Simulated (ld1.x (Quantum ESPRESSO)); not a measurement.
Pseudopotential generation for Cr (Z = 24): PAW, PBE, fully relativistic.

The input file (ld1.x (Quantum ESPRESSO) 7.5):

```
&input
   title='Cr', zed=24., rel=2, dft='PBE', iswitch=3,
   config='[Ar] 3d5 4s1 4p0', rel_dist='average',
   nld=5, rlderiv=2.95, eminld=-2.0, emaxld=5.0, deld=0.02
 /
 &inputp
   pseudotype=3, lpaw=.true., tm=.true., lloc=-2, rcloc=1.35,
   nlcc=.true., new_core_ps=.true.,
   which_augfun='BESSEL', rmatch_augfun=1.05,
   file_pseudopw='Cr.UPF', file_wfcaegen='ae.wfc', file_wfcncgen='nc.wfc', file_beta='beta', file_chi='chi', file_wfcusgen='us.wfc'
 /
6
4S  1  0   1.00   0.00  1.70  2.40  0.0
4S  1  0   0.00   2.85  1.70  2.40  0.0
4P  2  1   0.00   0.00  2.15  2.70  0.0
4P  2  1   0.00   0.40  2.15  2.70  0.0
3D  3  2   5.00   0.00  1.25  1.60  0.0
3D  3  2   0.00   0.35  1.25  1.60  0.0
 &test
   configts(1)='3d5 4s1 4p0'
 /
```

Command:

```bash
ld1.x < Cr.in > Cr.out
```

The program printed (shortened: banner, matrices, multipoles, cross overlaps and the repeated all-electron block are left out):

```
Program LD1 v.7.5
     --------------------------- All-electron run ----------------------------

     Cr
     dirac relativistic calculation

     atomic number is 24.00
     dft =PBE   lsd =0 sic =0 latt =0  beta=0.20 tr2=1.0E-14
     Exchange-correlation= PBE
                           (   1   4   3   4   0   0   0)
     mesh =1183 r(mesh) =  99.18097 a.u. xmin = -7.00 dx = 0.01250
     1 Ry =  13.60569312 eV, c = 137.03599908

     n l j   nl                  e(Ry)          e(Ha)          e(eV)
     Spin orbit split results
     1 0 0.5 1S 1( 2.00)      -432.1607      -216.0803     -5879.8457
     2 0 0.5 2S 1( 2.00)       -49.0219       -24.5110      -666.9773
     2 1 0.5 2P 1( 2.00)       -41.6235       -20.8117      -566.3159
     2 1 1.5 2P 1( 4.00)       -40.9878       -20.4939      -557.6673
     3 0 0.5 3S 1( 2.00)        -5.4371        -2.7186       -73.9760
     3 1 0.5 3P 1( 2.00)        -3.3893        -1.6946       -46.1133
     3 1 1.5 3P 1( 4.00)        -3.3145        -1.6573       -45.0967
     3 2 1.5 3D 1( 2.00)        -0.2176        -0.1088        -2.9602
     3 2 2.5 3D 1( 3.00)        -0.2119        -0.1059        -2.8829
     4 0 0.5 4S 1( 1.00)        -0.2945        -0.1472        -4.0066
     4 1 0.5 4P 1( 0.00)        -0.0739        -0.0369        -1.0051
     4 1 1.5 4P 1( 0.00)        -0.0721        -0.0360        -0.9805
     Averaged results
     1 0     1S 1( 2.00)      -432.1607      -216.0803     -5879.8457
     2 0     2S 1( 2.00)       -49.0219       -24.5110      -666.9773
     2 1     2P 1( 6.00)       -41.1997       -20.5998      -560.5502
     3 0     3S 1( 2.00)        -5.4371        -2.7186       -73.9760
     3 1     3P 1( 6.00)        -3.3395        -1.6697       -45.4356
     3 2     3D 1( 5.00)        -0.2142        -0.1071        -2.9138
     4 0     4S 1( 1.00)        -0.2945        -0.1472        -4.0066
     4 1     4P 1( 0.00)        -0.0727        -0.0363        -0.9887

     final scf error:  6.4E-15 reached in  26 iterations

     Etot =   -2101.089167 Ry,   -1050.544584 Ha,  -28586.774433 eV

     Ekin =    2125.751200 Ry,    1062.875600 Ha,   28922.318484 eV
     Encl =   -5017.646892 Ry,   -2508.823446 Ha,  -68268.563811 eV
     Eh   =     888.083475 Ry,     444.041738 Ha,   12082.991235 eV
     Exc  =     -97.276951 Ry,     -48.638475 Ha,   -1323.520341 eV

     normalization and overlap integrals

     s(1S/1S) =  1.000000  <r> =   0.0636  <r2> =    0.0054  r(max) =   0.0417
     s(2S/2S) =  1.000000  <r> =   0.2929  <r2> =    0.1015  r(max) =   0.2428
     s(2P/2P) =  1.000000  <r> =   0.2579  <r2> =    0.0820  r(max) =   0.1963
     s(2P/2P) =  1.000000  <r> =   0.2608  <r2> =    0.0837  r(max) =   0.1988
     s(3S/3S) =  1.000000  <r> =   0.9018  <r2> =    0.9400  r(max) =   0.7764
     s(3P/3P) =  1.000000  <r> =   0.9599  <r2> =    1.0896  r(max) =   0.7961
     s(3P/3P) =  1.000000  <r> =   0.9690  <r2> =    1.1106  r(max) =   0.7961
     s(3D/3D) =  1.000000  <r> =   1.5095  <r2> =    3.2953  r(max) =   0.8369
     s(3D/3D) =  1.000000  <r> =   1.5213  <r2> =    3.3542  r(max) =   0.8369
     s(4S/4S) =  1.000000  <r> =   3.4360  <r2> =   13.7976  r(max) =   2.7441
     s(4P/4P) =  1.000000  <r> =   5.2235  <r2> =   32.8988  r(max) =   3.8940
     s(4P/4P) =  1.000000  <r> =   5.2765  <r2> =   33.5628  r(max) =   3.9430

     ------------------------ End of All-electron run ------------------------

     --------------------- Generating PAW atomic setup --------------------

      Generating local potential from pseudized AE potential:
      Matching radius rcloc =   1.3500
      Enforcing V''(0)=0 (lloc=-2)

      Local pseudo, rcloc= 1.346 Estimated cut-off energy=    17.56 Ry

      Computing core charge for nlcc:

       r > 1.20 : true rho core
      Core charge pseudized with two Bessel functions
      Integrated core pseudo-charge :  10.21

     Fully relativistic calculation: |psi|^2

     Wfc 4S LC norm =  0.99997777 SC norm =  0.00002037 missing  0.00000185
     Speed at rcutus      0.456 a.u.,  v/c =  0.003324,  (v/c)^2 =  0.00001105

     Wfc 4P LC norm =  0.99999062 SC norm =  0.00000911 missing  0.00000027
     Speed at rcutus      0.312 a.u.,  v/c =  0.002275,  (v/c)^2 =  0.00000517

     Wfc 4P LC norm =  0.99999081 SC norm =  0.00000668 missing  0.00000251
     Speed at rcutus      0.308 a.u.,  v/c =  0.002245,  (v/c)^2 =  0.00000504

     Wfc 3D LC norm =  0.99987470 SC norm =  0.00012529 missing  0.00000001
     Speed at rcutus      0.877 a.u.,  v/c =  0.006398,  (v/c)^2 =  0.00004094

     Wfc 3D LC norm =  0.99987585 SC norm =  0.00012305 missing  0.00000110
     Speed at rcutus      0.878 a.u.,  v/c =  0.006410,  (v/c)^2 =  0.00004109
      Wfc-us  4S rcutus= 2.392  Estimated cut-off energy=     7.44 Ry
      Wfc-us  4S rcutus= 2.392  Estimated cut-off energy=    13.70 Ry
      Wfc-us  4P rcutus= 2.710  Estimated cut-off energy=     9.67 Ry
      Wfc-us  4P rcutus= 2.710  Estimated cut-off energy=     9.65 Ry
      Wfc-us  4P rcutus= 2.710  Estimated cut-off energy=    10.28 Ry
      Wfc-us  4P rcutus= 2.710  Estimated cut-off energy=    10.25 Ry
      Wfc-us  3D rcutus= 1.603  Estimated cut-off energy=    44.58 Ry
      Wfc-us  3D rcutus= 1.603  Estimated cut-off energy=    44.57 Ry
      Wfc-us  3D rcutus= 1.603  Estimated cut-off energy=    48.68 Ry
      Wfc-us  3D rcutus= 1.603  Estimated cut-off energy=    48.57 Ry

     Required augmentation: BESSEL   radius:    1.050000
     Suggested rho cutoff for augmentation:  88.16 Ry

     Estimated PAW energy = -109.212663 Ryd

     ------------------- End of pseudopotential generation -------------------

     Computing logarithmic derivative in   2.93943
     Computing logarithmic derivative in   2.93943
     Computing the partial wave expansion
     R is outside the sphere for l=    0 j= 0.50
     R is outside the sphere for l=    0 j= 0.50
     R is outside the sphere for l=    1 j= 0.50
     R is outside the sphere for l=    1 j= 0.50
     R is outside the sphere for l=    1 j= 1.50
     R is outside the sphere for l=    1 j= 1.50
     R is outside the sphere for l=    2 j= 1.50
     R is outside the sphere for l=    2 j= 1.50
     R is outside the sphere for l=    2 j= 2.50
     R is outside the sphere for l=    2 j= 2.50

     ---------------------- Testing the pseudopotential ----------------------

     Cr
     dirac relativistic calculation

     atomic number is 24.00   valence charge is  6.00
     dft = SLA  PW   PBX  PBC   lsd =0 sic =0 latt =0  beta=0.20 tr2=1.0E-14
     mesh =1183 r(mesh) =  99.18097 xmin = -7.00 dx = 0.01250

     n l  j  nl             e AE (Ry)       e PS (Ry)    De AE-PS (Ry)
     3 2 1.5 3D   1( 2.00)       -0.21757       -0.21756       -0.00000
     3 2 2.5 3D   1( 3.00)       -0.21189       -0.21189        0.00000
     1 0 0.5 4S   1( 1.00)       -0.29448       -0.29448        0.00000
     2 1 0.5 4P   1( 0.00)       -0.07388       -0.07387       -0.00000
     2 1 1.5 4P   1( 0.00)       -0.07206       -0.07206        0.00000

     eps = 2.2E-15  iter =  4

     Etot =   -2101.089167 Ry,   -1050.544584 Ha,  -28586.774433 eV
     Etotps =  -109.212667 Ry,     -54.606333 Ha,   -1485.914026 eV

     Ekin =      48.531905 Ry,      24.265953 Ha,     660.310208 eV
     Encl =     -80.023722 Ry,     -40.011861 Ha,   -1088.778207 eV
     Ehrt =      19.556110 Ry,       9.778055 Ha,     266.074430 eV
     Ecxc =     -97.276959 Ry,     -48.638480 Ha,   -1323.520457 eV
     (Ecc =     -17.852676 Ry,      -8.926338 Ha,    -242.898024 eV)

     ---------------------- End of pseudopotential test ----------------------
```

Generation and configuration tests took about 2.4 s on one core of a shared server CPU.
